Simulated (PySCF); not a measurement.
Isomers of C6H11F3.

All values: PBE0/pcSseg-1 (PySCF) at GFN2-xTB geometries, gas phase, one conformer each.

Question: Rank by HOMO–LUMO gap, lowest first.
A. `[CH3:1][CH:2]([CH3:3])[C@@:4]([CH3:5])([F:6])[CH:7]([F:8])[F:9]` with C1–C2–C4–C5 -57°, C2–C4–C7–F8 48°
B. `[CH3:1][C@@H:2]([CH2:3][CH2:4][F:5])[CH2:6][CH:7]([F:8])[F:9]` with C1–C2–C3–C4 67°, C2–C3–C4–F5 76°, C1–C2–C6–C7 176°, C2–C6–C7–F8 -51°
C. `[CH3:1][CH:2]([CH3:3])[CH2:4][CH2:5][C:6]([F:7])([F:8])[F:9]` with C1–C2–C4–C5 -64°, C2–C4–C5–C6 -174°
D. `[CH3:1][CH2:2][C:3]([CH3:4])([CH3:5])[C:6]([F:7])([F:8])[F:9]` with C1–C2–C3–C4 63°

Answer: B (10.17 eV), A (10.40 eV), C (10.65 eV), D (10.77 eV).

Question: Rank by the highest Hirshfeld charge on any atom, highest value first.
A. `[CH3:1][C@@H:2]([CH2:3][F:4])[C@@:5]([CH3:6])([F:7])[CH2:8][F:9]` with C1–C2–C3–F4 65°, C1–C2–C5–C6 -49°, C2–C5–C8–F9 -36°
B. `[CH3:1][CH:2]([CH3:3])[C@@:4]([CH3:5])([F:6])[CH:7]([F:8])[F:9]` with C1–C2–C4–C5 -57°, C2–C4–C7–F8 48°
C. `[CH3:1][CH2:2][C@H:3]([CH3:4])[CH2:5][C:6]([F:7])([F:8])[F:9]` with C1–C2–C3–C4 -169°, C2–C3–C5–C6 -171°
D. `[CH3:1][C:2]([CH2:3][F:4])([CH2:5][F:6])[CH2:7][CH2:8][F:9]` with C1–C2–C3–F4 63°, C1–C2–C5–F6 65°, C1–C2–C7–C8 62°, C2–C7–C8–F9 72°

Answer: C (+0.264 e), B (+0.140 e), A (+0.101 e), D (+0.048 e).

All values together:

| SMILES | μ (D) | HOMO (eV) | LUMO (eV) | lowest IAO charge (e) | highest IAO charge (e) | lowest Hirshfeld charge (e) | highest Hirshfeld charge (e) |
| --- | --- | --- | --- | --- | --- | --- | --- |
| CC(C)CCC(F)(F)F | 2.64 | -9.39 | 1.26 | -0.420 (C) | +0.811 (C) | -0.118 (C) | +0.262 (C) |
| CC(C)[C@@](C)(F)C(F)F | 1.77 | -8.99 | 1.42 | -0.441 (C) | +0.431 (C) | -0.135 (C) | +0.140 (C) |
| CC(C)[C@H](C)C(F)(F)F | 2.42 | -9.41 | 1.25 | -0.425 (C) | +0.801 (C) | -0.124 (C) | +0.263 (C) |
| CCC(C)(C)C(F)(F)F | 2.50 | -9.47 | 1.30 | -0.424 (C) | +0.797 (C) | -0.126 (C) | +0.264 (C) |
| CC[C@@](C)(F)CC(F)F | 2.43 | -9.07 | 1.31 | -0.433 (C) | +0.448 (C) | -0.126 (C) | +0.148 (C) |
| CC(CF)(CF)CCF | 1.45 | -8.89 | 1.36 | -0.426 (C) | +0.157 (H) | -0.126 (C) | +0.048 (H) |
| C[C@@H](CF)[C@@](C)(F)CF | 0.88 | -8.92 | 1.43 | -0.442 (C) | +0.301 (C) | -0.131 (C) | +0.101 (C) |
| CCC[C@@H](CF)C(F)F | 2.22 | -9.02 | 1.29 | -0.415 (C) | +0.443 (C) | -0.117 (F) | +0.146 (C) |
| C[C@@H](CCF)CC(F)F | 3.58 | -9.02 | 1.15 | -0.419 (C) | +0.449 (C) | -0.117 (C) | +0.146 (C) |
| CCCCCC(F)(F)F | 2.60 | -9.31 | 1.29 | -0.417 (C) | +0.810 (C) | -0.117 (C) | +0.261 (C) |
| CC(C)(C)CC(F)(F)F | 2.47 | -9.36 | 1.11 | -0.421 (C) | +0.804 (C) | -0.127 (C) | +0.265 (C) |
| CC[C@H](C)CC(F)(F)F | 2.58 | -9.29 | 1.33 | -0.423 (C) | +0.807 (C) | -0.125 (C) | +0.264 (C) |

Conformers: `[CH3:1][CH:2]([CH3:3])[CH2:4][CH2:5][C:6]([F:7])([F:8])[F:9]` with C1–C2–C4–C5 -64°, C2–C4–C5–C6 -174°; `[CH3:1][CH:2]([CH3:3])[C@@:4]([CH3:5])([F:6])[CH:7]([F:8])[F:9]` with C1–C2–C4–C5 -57°, C2–C4–C7–F8 48°; `[CH3:1][CH:2]([CH3:3])[C@H:4]([CH3:5])[C:6]([F:7])([F:8])[F:9]` with C1–C2–C4–C5 -78°; `[CH3:1][CH2:2][C:3]([CH3:4])([CH3:5])[C:6]([F:7])([F:8])[F:9]` with C1–C2–C3–C4 63°; `[CH3:1][CH2:2][C@@:3]([CH3:4])([F:5])[CH2:6][CH:7]([F:8])[F:9]` with C1–C2–C3–C4 67°, C2–C3–C6–C7 -60°, C3–C6–C7–F8 81°; `[CH3:1][C:2]([CH2:3][F:4])([CH2:5][F:6])[CH2:7][CH2:8][F:9]` with C1–C2–C3–F4 63°, C1–C2–C5–F6 65°, C1–C2–C7–C8 62°, C2–C7–C8–F9 72°; `[CH3:1][C@@H:2]([CH2:3][F:4])[C@@:5]([CH3:6])([F:7])[CH2:8][F:9]` with C1–C2–C3–F4 65°, C1–C2–C5–C6 -49°, C2–C5–C8–F9 -36°; `[CH3:1][CH2:2][CH2:3][C@@H:4]([CH2:5][F:6])[CH:7]([F:8])[F:9]` with C1–C2–C3–C4 173°, C2–C3–C4–C5 68°, C3–C4–C5–F6 -177°, C3–C4–C7–F8 64°; `[CH3:1][C@@H:2]([CH2:3][CH2:4][F:5])[CH2:6][CH:7]([F:8])[F:9]` with C1–C2–C3–C4 67°, C2–C3–C4–F5 76°, C1–C2–C6–C7 176°, C2–C6–C7–F8 -51°; `[CH3:1][CH2:2][CH2:3][CH2:4][CH2:5][C:6]([F:7])([F:8])[F:9]` with C1–C2–C3–C4 180°, C2–C3–C4–C5 180°, C3–C4–C5–C6 180°; `[CH3:1][CH2:2][C@H:3]([CH3:4])[CH2:5][C:6]([F:7])([F:8])[F:9]` with C1–C2–C3–C4 -169°, C2–C3–C5–C6 -171°.

Cost: 12 timed runs behind this (PBE0/pcSseg-1 NMR shielding; inputs of 20 atoms) took 27 to 90 s of wall time each (median 65 s), on one thread of various AMD EPYC, Arm Neoverse and Intel Xeon processors (where recorded). Some hosts were shared with other jobs, which can slow a run.
